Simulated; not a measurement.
Fe(C5H4CH2OH)2 (C₁₂H₁₄FeO₂), relaxed as a singlet with RKS PBE-D4/def2-SVP, starting from the GFN2-xTB geometry. Force threshold 0.03 eV/Å.

The restricted singlet is unstable towards broken spin symmetry in Hartree–Fock (as tested in another run); at PBE-D4/def2-SVP this wasn't settled.

Start:

```xyz
29

C     1.146   -0.514   -1.678
C     2.109   -1.657   -1.781
C    -0.202   -0.510   -2.127
C    -0.736    0.777   -1.908
C     0.274    1.579   -1.325
C     1.436    0.787   -1.190
C    -1.085    0.547    1.708
C    -1.680    1.893    1.988
C    -1.770   -0.576    1.169
C    -0.870   -1.662    1.127
C     0.373   -1.223    1.641
C     0.240    0.135    2.006
Fe   -0.125   -0.069   -0.060
O     2.618   -1.825   -3.091
O    -2.489    1.901    3.149
H     2.934   -1.508   -1.070
H     1.611   -2.599   -1.542
H     2.934   -0.970   -3.405
H    -0.704   -1.336   -2.599
H    -1.723    1.106   -2.178
H     0.189    2.623   -1.080
H     2.389    1.120   -0.816
H    -0.876    2.638    2.080
H    -2.341    2.196    1.173
H    -1.991    1.496    3.868
H    -2.808   -0.597    0.891
H    -1.101   -2.661    0.805
H     1.249   -1.832    1.781
H     0.999    0.745    2.465
```

(1) Estimate the energy that the relaxation releases and the steps that it takes.

(2) Does the start keep its bonding and symmetry?

(3) Predict the relaxed structure.

Answers

(1) 11.5 kcal/mol, in 4 steps; 11 s on 2 threads of AMD EPYC 7R13 on a shared host and a share (18 GiB) of an NVIDIA H100 80GB HBM3. No frequencies were taken in this run, so the end may be a saddle point.

(2) By distances, no bond broke or formed. The bond that changes most is C3–Fe13, from 2.12 to 2.03 Å (atoms count from 1). Point group C2 at the start, C2 at the end, both within 0.05 Å.

(3) 
Cartesian coordinates in Å:
```
C 1.120 -0.544 -1.587
C 2.089 -1.682 -1.723
C -0.254 -0.541 -2.031
C -0.804 0.765 -1.792
C 0.228 1.583 -1.208
C 1.416 0.782 -1.092
C -1.057 0.578 1.618
C -1.668 1.914 1.927
C -1.746 -0.561 1.057
C -0.826 -1.663 0.999
C 0.436 -1.218 1.532
C 0.292 0.158 1.923
Fe -0.118 -0.065 -0.057
O 2.581 -1.822 -3.051
O -2.470 1.886 3.102
H 2.913 -1.554 -0.977
H 1.586 -2.641 -1.483
H 2.926 -0.948 -3.314
H -0.786 -1.401 -2.458
H -1.836 1.079 -1.995
H 0.119 2.629 -0.892
H 2.374 1.105 -0.664
H -0.859 2.684 1.985
H -2.345 2.223 1.104
H -1.915 1.508 3.810
H -2.790 -0.568 0.717
H -1.039 -2.661 0.597
H 1.351 -1.820 1.608
H 1.079 0.796 2.345
```
Bond lengths: 12 × C–C 1.44 to 1.50 Å; 10 × C–Fe 2.03 to 2.04 Å; 2 × C–O 1.42 Å; 12 × C–H 1.10 to 1.12 Å; 2 × H–O 0.98 Å.
